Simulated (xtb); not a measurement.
C5H11N2, charge -1, singlet, at a GFN2-xTB geometry (a state made from the parent by changing its charge); GFN1-xTB (xtb 6.7.1).

xtb was given this input:
```
$ xtb mol.xyz --gfn 1 --chrg -1 --hess --json

# file mol.xyz
18

C      2.43514295     0.88469439     0.24960164
C      1.25202252    -0.05707658     0.05223862
N      1.59908052    -1.26757258    -0.30472766
N      0.09127460     0.52595407     0.28490719
C     -1.10958479    -0.23665400     0.14122902
C     -2.20885540     0.42007346     0.98949263
C     -1.58345379    -0.30932002    -1.32776609
H      2.45538335     1.25168778     1.27588481
H      3.36009280     0.35321257     0.03469764
H      2.34458646     1.74425018    -0.41447242
H      0.78004090    -1.87455714    -0.42006049
H     -1.00531338    -1.29150821     0.49975368
H     -2.35369294     1.44633356     0.65881731
H     -1.90553040     0.43844084     2.03408503
H     -3.15238990    -0.12281531     0.90124306
H     -2.50955621    -0.88225716    -1.42190283
H     -1.74677290     0.69874870    -1.70597817
H     -0.81096246    -0.78050967    -1.93209930
```

Problem. What does xtb print? Leave out banner, timings and long lists.

Solution. 
```
   ID    Z sym.   atoms
    1    6 C      1, 2, 5-7
    2    7 N      3, 4
    3    1 H      8-18

           -------------------------------------------------
          |                Calculation Setup                |
           -------------------------------------------------

           -------------------------------------------------
          |                 G F N 1 - x T B                 |
           -------------------------------------------------

          ...................................................
          :                      SETUP                      :
          :.................................................:
          :  # basis functions                  50          :
          :  # atomic orbitals                  50          :
          :  # shells                           36          :
          :  # electrons                        42          :
          :  # halogen bonds                     0          :
          :  max. iterations                   250          :
          :  Hamiltonian                  GFN1-xTB          :
          :  restarted?                      false          :
          :  GBSA solvation                  false          :
          :  PC potential                    false          :
          :  electronic temp.          300.0000000     K    :
          :  accuracy                    1.0000000          :
          :  -> integral cutoff          0.2500000E+02      :
          :  -> integral neglect         0.1000000E-07      :
          :  -> SCF convergence          0.1000000E-05 Eh   :
          :  -> wf. convergence          0.2000000E-04 e    :
          :  Broyden damping             0.4000000          :
          :  net charge                         -1          :
          :  unpaired electrons                  0          :
          ...................................................

 iter      E             dE          RMSdq      gap      omega  full diag
   1    -23.3272894 -0.233273E+02  0.809E+00    4.83       0.0  T
   2    -23.3720723 -0.447829E-01  0.485E+00    4.19       1.0  T
   3    -23.3712323  0.839917E-03  0.918E-01    4.33       1.0  T
   4    -23.3746249 -0.339253E-02  0.167E-01    4.22       1.0  T
   5    -23.3748300 -0.205091E-03  0.330E-02    4.25       1.0  T
   6    -23.3748430 -0.130621E-04  0.645E-03    4.25       3.7  T
   7    -23.3748435 -0.462618E-06  0.234E-03    4.25      10.1  T
   8    -23.3748435 -0.326945E-07  0.324E-04    4.25      72.8  T
[...]
         :: total energy             -23.096574154001 Eh    ::
[...]
       6    297.44    -0.42673 ( 99.92%)    -0.52823 (  0.08%)    -0.42682
   ------------------------------------------------------------------------

   temp. (K)  partition function   enthalpy   heat capacity  entropy
                                   cal/mol     cal/K/mol   cal/K/mol   J/K/mol
 298.15  VIB   518.                 3742.085     23.259     23.441
         ROT  0.265E+06              888.752      2.981     27.797
         INT  0.137E+09             4630.838     26.240     51.238
         TR   0.955E+27             1481.254      4.968     39.675
         TOT                        6112.0916    31.2082    90.9130   380.3799

       T/K    H(0)-H(T)+PV         H(T)/Eh          T*S/Eh         G(T)/Eh
   ------------------------------------------------------------------------
    298.15    0.974024E-02    0.162777E+00    0.431957E-01    0.119582E+00
   ------------------------------------------------------------------------

         :::::::::::::::::::::::::::::::::::::::::::::::::::::
         ::                  THERMODYNAMIC                  ::
         :::::::::::::::::::::::::::::::::::::::::::::::::::::
         :: total free energy         -22.976992612624 Eh   ::
         ::.................................................::
         :: total energy              -23.096574154002 Eh   ::
         :: zero point energy           0.153036994224 Eh   ::
         :: G(RRHO) w/o ZPVE           -0.033455452847 Eh   ::
         :: G(RRHO) contrib.            0.119581541377 Eh   ::
         :::::::::::::::::::::::::::::::::::::::::::::::::::::
imag cut-off (cm-1) :    5.00
 found            1  significant imaginary frequency
 writing imag mode distorted coords to xtbhess.xyz
 for further optimization.

           -------------------------------------------------
          | TOTAL ENERGY              -23.096574154002 Eh   |
          | TOTAL ENTHALPY            -22.933796921869 Eh   |
          | TOTAL FREE ENERGY         -22.976992612624 Eh   |
          | GRADIENT NORM               0.022487937640 Eh/α |
          | HOMO-LUMO GAP               4.247962943147 eV   |
           -------------------------------------------------
########################################################################
[WARNING] Runtime exception occurred
-1- hessian_numhess: Hessian on incompletely optimized geometry!
########################################################################

normal termination of xtb
```
